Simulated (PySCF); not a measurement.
Molecule: `[AlH2-]([AsH3+])[CH]1CCC1`, C$_{4}$H$_{12}$AlAs.

Mapped SMILES: `[AsH3+:1][AlH2-:2][CH:3]1[CH2:4][CH2:5][CH2:6]1`. Each H is labelled by its parent atom. Ha(C4), Ha(C5), Ha(C6) are cis to Al2 on the ring; Hb(C4), Hb(C5), Hb(C6) are trans to Al2 on the ring.

Geometry PBE0-D3(BJ)/def2-SVP throughout; GIAO in PySCF, gas phase, one conformer, non-relativistic; equivalent atoms averaged; basis pcSseg-1.

Question: How do the shifts δ (against AlH4-, TMS at the same level) depend on the functional? (a selection of nuclei; ppm; last column core-seconds on 1 thread of an Arm Neoverse V1, shared host; the GGAs took longer than the global hybrids here, which isn't the general rule, and the cause wasn't traced)

Answer: 
```
functional                    kind   Al2  C4/C6    C5    C3  H(Al2)  Hb(C5)  Ha(C4)/Ha(C6)  Ha(C5)  H(C3)  core-s
        HF            Hartree–Fock  57.2   22.0  21.6   7.9    3.86    1.76           1.39    0.89   0.84      17
       LDA                     LDA  89.0   27.1  25.9  16.9    4.69    2.01           1.84    1.41   1.51      35
       PBE                     GGA  78.1   28.1  26.9  16.8    4.42    2.00           1.82    1.37   1.43      40
      BLYP                     GGA  81.4   29.0  27.9  18.5    4.29    2.01           1.81    1.35   1.38      43
      BP86                     GGA  77.4   28.1  27.1  16.9    4.41    2.01           1.81    1.38   1.43      40
      OPBE                     GGA  66.0   27.1  25.7  14.9    4.26    1.93           1.78    1.36   1.38      40
      WP04           global hybrid  61.7   28.4  27.8  17.2    3.35    1.80           1.55    1.11   1.07      30
     B97-2           global hybrid  68.0   26.5  25.5  14.0    4.11    1.92           1.68    1.24   1.22      28
 BHandHLYP           global hybrid  67.3   25.1  24.3  12.6    4.00    1.86           1.57    1.09   1.07      27
 CAM-B3LYP  range-separated hybrid  74.5   25.1  24.2  13.2    4.14    1.87           1.62    1.15   1.12      39
   wB97X-D  range-separated hybrid  70.3   24.8  24.1  11.7    4.16    1.85           1.59    1.14   1.11      39
   LC-wPBE  range-separated hybrid  67.3   22.1  21.6   8.6    4.09    1.74           1.50    1.04   1.00      52
```

Question: Which nucleus among those listed moves most, in ppm?

Answer: Al2 (aluminium bonded to C, As, 2 H): from 57.2 ppm with HF to 89.0 ppm with LDA. The smallest spread is 0.27 ppm, at Hb(C5). Proton shifts span only some 12 ppm, so a few tenths of a ppm matter as much there as several ppm in carbon.

Relativistic effects, spin–orbit coupling among them, are left out; they matter for As and for the light atoms bonded to it.
